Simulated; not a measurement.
C₂H₃AuOSe⁻, that is Au(CO)(SeMe) with one electron more, relaxed as a doublet with UKS PBE-D4/def2-SVPD, starting from the PBE-D4/def2-SVP geometry of the neutral singlet. Force threshold 0.02 eV/Å.

In the def2 sets Au takes a core potential; there is no spin–orbit coupling. The highest occupied level of the relaxed charge -1 doublet lies above zero (up to 1.21 eV). By energy differences its removal costs 0.79 eV (each at its own geometry, to the charge 0 singlet, at PBE0-D4/def2-TZVPD). The relaxation made no stability test and no search for a lower SCF solution. No other spin state of charge -1 was run.

Start:

```csv
atom,x (Å),y (Å),z (Å)
Au1,0.818,0.265,1.289
C2,2.571,0.973,1.705
O3,3.620,1.395,1.924
Se4,-1.365,-0.624,0.819
C5,-1.389,-0.510,-1.161
H6,-1.286,0.537,-1.498
H7,-2.376,-0.899,-1.475
H8,-0.593,-1.136,-1.603
```

Problem. Estimate the energy that the relaxation releases and the steps that it takes.

Solution. 26.2 kJ/mol, in 15 steps; 78 s on 2 threads of Arm Neoverse V1 on a shared host. No frequencies were taken in this run, so the end may be a saddle point.

Problem. Does the start keep its bonding?

Solution. By distances, no bond broke or formed. The bond that changes most is Au1–Se4, from 2.40 to 2.51 Å (atoms count from 1).

Problem. Predict the relaxed structure.

Solution. 
```xyz
8

Au    0.830    0.261    1.346
C     2.586    0.964    2.028
O     3.608    1.422    1.596
Se   -1.441   -0.665    0.815
C    -1.396   -0.514   -1.166
H    -1.236    0.536   -1.471
H    -2.368   -0.867   -1.565
H    -0.583   -1.138   -1.582
```
Bond lengths: 1 × Au–C 2.01 Å; 1 × C–O 1.20 Å; 1 × C–Se 1.99 Å; 1 × Au–Se 2.51 Å; 3 × C–H 1.11 Å.
